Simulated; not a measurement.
The multiplicity was assumed; other spin states weren't computed.

Species: Zn4O(CF3CO2)6 (charge 0, multiplicity 1).

Computed with PBE-D3(BJ)/def2-SVP. No frequencies were computed at this level.

Input:
```yaml
crystal:
  periodic: [false, false, false]
  atoms:
    - { symbol: O, position_ang: [-0.007247, -0.020908, -0.003556] }
    - { symbol: Zn, position_ang: [1.0731, 1.061228, 1.083441] }
    - { symbol: Zn, position_ang: [1.078245, -1.099876, -1.087563] }
    - { symbol: Zn, position_ang: [-1.088846, 1.064853, -1.085081] }
    - { symbol: Zn, position_ang: [-1.091832, -1.105636, 1.075193] }
    - { symbol: O, position_ang: [2.899264, 0.773649, 0.78487] }
    - { symbol: O, position_ang: [2.902695, -0.809918, -0.783384] }
    - { symbol: C, position_ang: [3.445892, -0.016471, 0.000123] }
    - { symbol: C, position_ang: [5.016488, 0.014249, -0.020815] }
    - { symbol: F, position_ang: [5.433154, 1.002941, -0.813099] }
    - { symbol: F, position_ang: [5.517568, -1.123677, -0.483001] }
    - { symbol: F, position_ang: [5.508623, 0.224395, 1.194234] }
    - { symbol: O, position_ang: [0.774538, 2.88721, 0.797169] }
    - { symbol: O, position_ang: [-0.798724, 2.889756, -0.781199] }
    - { symbol: C, position_ang: [-0.012589, 3.433561, 0.009645] }
    - { symbol: C, position_ang: [0.003658, 5.004308, -0.011603] }
    - { symbol: F, position_ang: [0.788162, 5.429874, -1.002542] }
    - { symbol: F, position_ang: [0.471102, 5.500029, 1.126473] }
    - { symbol: F, position_ang: [-1.214518, 5.493417, -0.211233] }
    - { symbol: O, position_ang: [0.778537, 0.758372, 2.907509] }
    - { symbol: O, position_ang: [-0.798388, -0.816452, 2.902128] }
    - { symbol: C, position_ang: [-0.012003, -0.029271, 3.449816] }
    - { symbol: C, position_ang: [-0.029478, -0.003447, 5.020585] }
    - { symbol: F, position_ang: [-0.693763, 1.072205, 5.444295] }
    - { symbol: F, position_ang: [1.204431, 0.054723, 5.509301] }
    - { symbol: F, position_ang: [-0.624779, -1.078699, 5.518438] }
    - { symbol: O, position_ang: [0.796307, -0.790028, -2.913539] }
    - { symbol: O, position_ang: [-0.783717, 0.782037, -2.911054] }
    - { symbol: C, position_ang: [0.011044, 0.001092, -3.456978] }
    - { symbol: C, position_ang: [0.033653, 0.04124, -5.02754] }
    - { symbol: F, position_ang: [0.681135, 1.130811, -5.440772] }
    - { symbol: F, position_ang: [-1.200321, 0.083633, -5.518746] }
    - { symbol: F, position_ang: [0.646814, -1.020217, -5.533058] }
    - { symbol: O, position_ang: [0.778633, -2.926495, -0.801863] }
    - { symbol: O, position_ang: [-0.795449, -2.93054, 0.775978] }
    - { symbol: C, position_ang: [-0.005159, -3.473403, -0.011416] }
    - { symbol: C, position_ang: [0.023128, -5.043911, 0.020298] }
    - { symbol: F, position_ang: [0.816307, -5.455301, 1.01065] }
    - { symbol: F, position_ang: [0.488928, -5.544295, -1.116295] }
    - { symbol: F, position_ang: [-1.189788, -5.541636, 0.229794] }
    - { symbol: O, position_ang: [-2.914207, 0.769003, -0.793637] }
    - { symbol: O, position_ang: [-2.917042, -0.803976, 0.785125] }
    - { symbol: C, position_ang: [-3.460642, -0.013207, -0.000779] }
    - { symbol: C, position_ang: [-5.030892, 0.026352, 0.028961] }
    - { symbol: F, position_ang: [-5.436715, 1.015775, 0.826065] }
    - { symbol: F, position_ang: [-5.536327, -1.109429, 0.491607] }
    - { symbol: F, position_ang: [-5.52878, 0.24228, -1.182645] }
basis:
  gaussian: { orbitals: def2-svp }
hamiltonian:
  xc: pbe
  dispersion: d3bj
relax:
  max_steps: 150
  f_tol: 0.02
scf:
  lower_state_search: "off"
```

Output:

```
Functional definition: PBE
these checks for a lower state are left out or cut short: stability, starts, cluster_reference, orbital_swaps, neighbouring_geometries, increment
7851 factors; their error is unknown
mean field evaluation 1: about -281387.6238 eV, gradient 1.9e2 eV
mean field evaluation 2: about -281256.4778 eV, gradient 3.4e2 eV
mean field evaluation 4: about -281441.5603 eV, gradient 2.2e1 eV
mean field evaluation 8: about -281442.3676 eV, gradient 6.4e-1 eV
mean field evaluation 16: about -281441.8795 eV, gradient 1.6e-2 eV
mean field -281441.87952992 eV, -10342.7983045670 hartree, gradient 9.3e-6 eV, S^2 0.000000; 0 other end points of the search recorded, 0 dependent functions left out
reference -281441.87960938 eV, -10342.7983074871 hartree; 229, 229 occupied and 497, 497 virtual orbitals, 7851 factors
relax step   1: F+E_penalty+E_count = -281443.69282170 eV  Δ(F+E_penalty+E_count) = +0.000e0 eV  max|allowed force component| = 1.656e0 eV/Å  Δτ_max = 0.0000 Å  (26 SCF iters, accepted)
these checks for a lower state are left out or cut short: stability, starts, cluster_reference, orbital_swaps, neighbouring_geometries, increment
7851 factors; their error is unknown
mean field evaluation 32: about -281443.6273 eV, gradient 2.3e-1 eV
mean field -281443.11885611 eV, -10342.8438489643 hartree, gradient 2.5e-6 eV, S^2 0.000000; 0 other end points of the search recorded, 0 dependent functions left out
reference -281443.11893635 eV, -10342.8438519132 hartree; 229, 229 occupied and 497, 497 virtual orbitals, 7851 factors
relax step   2: F+E_penalty+E_count = -281444.88339522 eV  Δ(F+E_penalty+E_count) = -1.191e0 eV  max|allowed force component| = 6.017e-1 eV/Å  Δτ_max = 0.0755 Å  (22 SCF iters, accepted)
these checks for a lower state are left out or cut short: stability, starts, cluster_reference, orbital_swaps, neighbouring_geometries, increment
7851 factors; their error is unknown
mean field -281443.33993703 eV, -10342.8519735382 hartree, gradient 2.3e-6 eV, S^2 0.000000; 0 other end points of the search recorded, 0 dependent functions left out
reference -281443.34001739 eV, -10342.8519764916 hartree; 229, 229 occupied and 497, 497 virtual orbitals, 7851 factors
relax step   3: F+E_penalty+E_count = -281445.04938507 eV  Δ(F+E_penalty+E_count) = -1.660e-1 eV  max|allowed force component| = 1.604e0 eV/Å  Δτ_max = 0.1033 Å  (21 SCF iters, accepted)
these checks for a lower state are left out or cut short: stability, starts, cluster_reference, orbital_swaps, neighbouring_geometries, increment
7851 factors; their error is unknown
mean field -281443.52427217 eV, -10342.8587477297 hartree, gradient 2.7e-6 eV, S^2 0.000000; 0 other end points of the search recorded, 0 dependent functions left out
reference -281443.52435302 eV, -10342.8587507010 hartree; 229, 229 occupied and 497, 497 virtual orbitals, 7851 factors
relax step   4: F+E_penalty+E_count = -281445.24154768 eV  Δ(F+E_penalty+E_count) = -1.922e-1 eV  max|allowed force component| = 9.209e-2 eV/Å  Δτ_max = 0.0246 Å  (23 SCF iters, accepted)
these checks for a lower state are left out or cut short: stability, starts, cluster_reference, orbital_swaps, neighbouring_geometries, increment
7851 factors; their error is unknown
mean field -281443.52963651 eV, -10342.8589448655 hartree, gradient 2.9e-6 eV, S^2 0.000000; 0 other end points of the search recorded, 0 dependent functions left out
reference -281443.52971743 eV, -10342.8589478395 hartree; 229, 229 occupied and 497, 497 virtual orbitals, 7851 factors
relax step   5: F+E_penalty+E_count = -281445.24318965 eV  Δ(F+E_penalty+E_count) = -1.642e-3 eV  max|allowed force component| = 2.289e-2 eV/Å  Δτ_max = 0.0127 Å  (23 SCF iters, accepted)
these checks for a lower state are left out or cut short: stability, starts, cluster_reference, orbital_swaps, neighbouring_geometries, increment
7851 factors; their error is unknown
mean field evaluation 64: about -281443.5294 eV, gradient 2.9e-6 eV
mean field -281443.52940322 eV, -10342.8589362924 hartree, gradient 2.9e-6 eV, S^2 0.000000; 0 other end points of the search recorded, 0 dependent functions left out
reference -281443.52948414 eV, -10342.8589392660 hartree; 229, 229 occupied and 497, 497 virtual orbitals, 7851 factors
relax step   6: F+E_penalty+E_count = -281445.24366644 eV  Δ(F+E_penalty+E_count) = -4.768e-4 eV  max|allowed force component| = 3.422e-3 eV/Å  Δτ_max = 0.0073 Å  (24 SCF iters, accepted)
Total energy: -281445.24374735 eV, -10342.9219372772 hartree
Atom 0 at    -0.007030    -0.023403    -0.002619 Å, force     0.001121    -0.000385    -0.000191 eV/Å
Atom 1 at     1.135444     1.118796     1.149590 Å, force    -0.000686     0.000594     0.000041 eV/Å
Atom 2 at     1.141307    -1.163821    -1.148884 Å, force     0.000024     0.000648    -0.000511 eV/Å
Atom 3 at    -1.150224     1.126351    -1.146851 Å, force    -0.000192     0.000523     0.000364 eV/Å
Atom 4 at    -1.154696    -1.172535     1.136023 Å, force    -0.000975     0.000564     0.000726 eV/Å
Atom 5 at     3.047326     0.782048     0.807202 Å, force    -0.000427     0.001803     0.002402 eV/Å
Atom 6 at     3.053030    -0.832369    -0.797081 Å, force    -0.000510    -0.001704    -0.001322 eV/Å
Atom 7 at     3.594127    -0.025213     0.006893 Å, force    -0.000209    -0.000530    -0.001198 eV/Å
Atom 8 at     5.149336     0.020148    -0.019916 Å, force    -0.000812    -0.001479     0.000811 eV/Å
Atom 9 at     5.532417     1.031501    -0.828489 Å, force     0.000869     0.001058    -0.001019 eV/Å
Atom 10 at     5.661354    -1.124355    -0.491014 Å, force    -0.000532     0.001497     0.000101 eV/Å
Atom 11 at     5.640136     0.242393     1.208504 Å, force    -0.000083     0.000395    -0.001187 eV/Å
Atom 12 at     0.788723     3.032137     0.822294 Å, force     0.001457    -0.000811     0.001684 eV/Å
Atom 13 at    -0.818092     3.035982    -0.789592 Å, force    -0.002963    -0.001391    -0.002511 eV/Å
Atom 14 at    -0.017103     3.578001     0.020391 Å, force     0.001645    -0.000658     0.001406 eV/Å
Atom 15 at     0.006991     5.133524    -0.014044 Å, force    -0.000874    -0.000901     0.001797 eV/Å
Atom 16 at     0.807900     5.525287    -1.028110 Å, force     0.001093     0.000853    -0.001175 eV/Å
Atom 17 at     0.484794     5.638334     1.130786 Å, force    -0.000130    -0.000640    -0.001779 eV/Å
Atom 18 at    -1.223935     5.623477    -0.224568 Å, force     0.001126     0.000225    -0.000322 eV/Å
Atom 19 at     0.794362     0.763470     3.057911 Å, force     0.003064     0.002710    -0.000841 eV/Å
Atom 20 at    -0.816027    -0.844902     3.051469 Å, force    -0.000575    -0.000872     0.000126 eV/Å
Atom 21 at    -0.011068    -0.043178     3.598536 Å, force    -0.003422    -0.003048    -0.000280 eV/Å
Atom 22 at    -0.029881    -0.004157     5.153982 Å, force     0.000090    -0.002019    -0.000838 eV/Å
Atom 23 at    -0.705577     1.095832     5.548019 Å, force    -0.000869     0.000854     0.000919 eV/Å
Atom 24 at     1.221513     0.064151     5.636033 Å, force    -0.000493     0.000267     0.000506 eV/Å
Atom 25 at    -0.632417    -1.084957     5.664544 Å, force     0.000579     0.001685    -0.001036 eV/Å
Atom 26 at     0.811855    -0.813405    -3.061799 Å, force     0.000627    -0.001286     0.000030 eV/Å
Atom 27 at    -0.799982     0.793572    -3.057488 Å, force    -0.002787     0.002504     0.000799 eV/Å
Atom 28 at     0.008432    -0.006522    -3.603462 Å, force     0.002505    -0.001619     0.000243 eV/Å
Atom 29 at     0.031271     0.048085    -5.158417 Å, force     0.000028    -0.001676     0.000811 eV/Å
Atom 30 at     0.689810     1.162247    -5.540579 Å, force     0.000635     0.001093    -0.000766 eV/Å
Atom 31 at    -1.220358     0.100689    -5.642542 Å, force     0.000573     0.000535    -0.000181 eV/Å
Atom 32 at     0.651954    -1.018111    -5.677803 Å, force    -0.000610     0.001719     0.000831 eV/Å
Atom 33 at     0.794437    -3.077865    -0.823413 Å, force     0.000959    -0.000632    -0.000935 eV/Å
Atom 34 at    -0.815968    -3.082568     0.784934 Å, force    -0.002276    -0.000136     0.001630 eV/Å
Atom 35 at    -0.010778    -3.624096    -0.021163 Å, force     0.001371    -0.000329    -0.001129 eV/Å
Atom 36 at     0.021355    -5.179308     0.019688 Å, force    -0.001042     0.000700    -0.001821 eV/Å
Atom 37 at     0.830179    -5.562132     1.031112 Å, force     0.000996    -0.001074     0.001026 eV/Å
Atom 38 at     0.495787    -5.686537    -1.125526 Å, force    -0.000408     0.000763     0.001528 eV/Å
Atom 39 at    -1.205443    -5.675369     0.239196 Å, force     0.000980     0.000003     0.000245 eV/Å
Atom 40 at    -3.062009     0.778054    -0.814276 Å, force     0.000317     0.001743    -0.002601 eV/Å
Atom 41 at    -3.066684    -0.827823     0.798537 Å, force     0.000541    -0.001581     0.001511 eV/Å
Atom 42 at    -3.608255    -0.023294    -0.007759 Å, force     0.000043    -0.000753     0.001336 eV/Å
Atom 43 at    -5.163154     0.027082     0.025499 Å, force     0.000732    -0.001603    -0.000987 eV/Å
Atom 44 at    -5.539183     1.037671     0.838499 Å, force    -0.001069     0.000855     0.000923 eV/Å
Atom 45 at    -5.676962    -1.116912     0.496037 Å, force     0.000540     0.001335    -0.000279 eV/Å
Atom 46 at    -5.658815     0.254204    -1.199986 Å, force     0.000027     0.000200     0.001112 eV/Å
Dipole moment:    -0.017516    -0.083304    -0.003262 e Å
Checks for a lower state left out: stability, starts, cluster_reference, orbital_swaps, neighbouring_geometries, increment
```

Cost: around 8 core-minutes (rough).
